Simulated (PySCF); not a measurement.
Cards and structures have been mixed up. Pair them.

Structures:
1. `FC(F)(F)C1(Cl)CC1`
2. `n1n(CC)ccc1F`
3. `CC#CBN`
4. `C=C1[C]=CC1=C` [radical]
5. `CCC[N+](=O)[O-]`
6. `S[Si](Cl)(Cl)Cl`

Card P (geometry PBE0-D3(BJ)/def2-SVP):
* Rotational constants A, B, C: 5.941, 4.316, 2.500 GHz
* Largest isotropic hyperfine couplings (means over sets of like nuclei) (unrestricted B3LYP/IGLO-III on C, pcH-1 on H): 13C +399.8, 13C +115.8, 13C +41.4, 13C +32.9, 13C +17.4 MHz
* Dipole moment (PBE0-D3(BJ)/def2-SVP): 0.65 D
* Isotropic g value (unrestricted B3LYP/IGLO-III on C, pcH-1 on H, mean-field spin–orbit): 2.00210
* Point group: Cs

Card Q (geometry GFN2-xTB):
- Rotational constants A, B, C: 2.288, 1.626, 1.251 GHz
- Static isotropic polarisability (PBE0/def2-SVPD): 61.2 au
- Isotropic shieldings of nuclei other than C and H, by class (GIAO PBE0/pcSseg-1): 259 (3 F), 795 (1 Cl) ppm
- Strongest line among the 6 lowest singlet transitions (TDDFT PBE0/def2-SVPD): S3 at 8.14 eV (152 nm, f = 0.041)
- Point group: Cs
- Lowest triplet excitation (Tamm–Dancoff) (TDA PBE0/def2-SVPD): 6.07 eV
- Lowest singlet excitation (TDDFT PBE0/def2-SVPD): 6.77 eV (183 nm, f = 0.000)

Card R (geometry GFN2-xTB):
* Rotational constants A, B, C: 5.063, 1.353, 1.167 GHz
* Static isotropic polarisability (wB97X-D/def2-SVPD): 71.2 au
* Lowest triplet excitation (Tamm–Dancoff) (TDA wB97X-D/def2-SVPD): 4.84 eV
* 13C chemical shifts (computed TMS as zero) by class (GIAO PBE0/pcSseg-1): 172.9 (1 C), 131.7 (1 C), 96.7 (1 C), 50.5 (1 C), 20.5 (1 C) ppm
* HOMO energy (wB97X-D/def2-SVPD): -8.99 eV
* Lowest singlet excitation (TDDFT wB97X-D/def2-SVPD): 6.57 eV (189 nm, f = 0.147)

Card S (geometry PBE0-D3(BJ)/def2-SVP):
- Rotational constants A, B, C: 1.330, 1.273, 1.268 GHz
- Static isotropic polarisability (B3LYP/def2-SVPD): 86.0 au
- Strongest line among the 10 lowest singlet transitions (TDDFT B3LYP/def2-SVPD): S9 at 7.58 eV (164 nm, f = 0.218)
- Vertical ionisation energy (ΔSCF B3LYP/def2-SVPD): 10.34 eV
- Lowest triplet excitation (Tamm–Dancoff) (TDA B3LYP/def2-SVPD): 5.32 eV
- HOMO energy (B3LYP/def2-SVPD): -8.04 eV

Card T (geometry PBE0-D3(BJ)/def2-SVP):
* Rotational constants A, B, C: 30.998, 1.957, 1.862 GHz
* Dipole moment (PBE0-D3(BJ)/def2-SVP): 1.76 D

Card U (geometry PBE0-D3(BJ)/def2-SVP):
- Rotational constants A, B, C: 6.651, 2.427, 2.276 GHz
- Static isotropic polarisability (B3LYP/def2-SVPD): 55.2 au
- Point group: C1
- Lowest singlet excitation (TDDFT B3LYP/def2-SVPD): 4.28 eV (289 nm, f = 0.000)
- Dipole moment (B3LYP/def2-SVPD): 3.77 D
- Strongest line among the 6 lowest singlet transitions (TDDFT B3LYP/def2-SVPD): S4 at 7.00 eV (177 nm, f = 0.110)
- HOMO energy (B3LYP/def2-SVPD): -8.48 eV

Each SMILES stands for a single optimised conformer of the isolated species, non-relativistic unless stated. Electronic properties by PySCF. Hyperfine couplings of like nuclei are means over topologically equivalent atoms, whose single values can differ widely in one geometry; on GFN2-xTB geometries they can lie far from the values at a DFT minimum. NMR classes are plain means over equivalent atoms (diastereotopic ones count apart unless rotation or inversion swaps them), as if these changed places fast.

Which card belongs to which structure?

P = 4, Q = 1, R = 2, S = 6, T = 3, U = 5. What ties each card to its structure:
- 1 (card Q), C4H4ClF3, monoisotopic mass 144.0 u, 8 heavy atoms: an asymmetric top with C = 1.251 GHz; polarisability 61.2 au for 72 electrons.
- 2 (card R), C5H7FN2, monoisotopic mass 114.1 u, 8 heavy atoms: 5 C in 5 classes; the least shielded carbon (172.9 ppm) is an aromatic C–F carbon; an asymmetric top with C = 1.167 GHz, the lowest such constant on the cards; polarisability 71.2 au for 60 electrons.
- 3 (card T), C3H6BN, monoisotopic mass 67.1 u, 5 heavy atoms: an asymmetric top with C = 1.862 GHz; dipole 1.76 D.
- 4 (card P), C6H5, monoisotopic mass 77.0 u, 6 heavy atoms: an asymmetric top with C = 2.500 GHz, the highest such constant on the cards; dipole 0.65 D; an open shell with its largest isotropic coupling to 13C.
- 5 (card U), C3H7NO2, monoisotopic mass 89.0 u, 6 heavy atoms: an asymmetric top with C = 2.276 GHz; polarisability 55.2 au for 48 electrons; dipole 3.77 D.
- 6 (card S), Cl3HSSi, monoisotopic mass 165.9 u, 5 heavy atoms: a nearly prolate symmetric top with C = 1.268 GHz; polarisability 86.0 au for 82 electrons.

Timing: 11 timed runs behind this (inputs of 6 to 15 atoms) took 15 to 81 s of wall time each (median 40 s), on one thread of various Arm Neoverse and Intel Xeon processors (where recorded). For example: PBE0-D3(BJ)/def2-SVP geometry optimisation (4 runs, 6 to 13 atoms), 15 to 73 s each; TDDFT B3LYP/def2-SVPD (2 runs, 6 to 13 atoms), 17 to 41 s each; TDDFT PBE0/def2-SVPD (12 atoms), 44 s; PBE0/pcSseg-1 NMR shielding (2 runs, 12 to 15 atoms), 33 to 62 s each; TDDFT wB97X-D/def2-SVPD (15 atoms), 81 s. This isn't a like-for-like benchmark. Some hosts were shared with other jobs, which can slow a run.
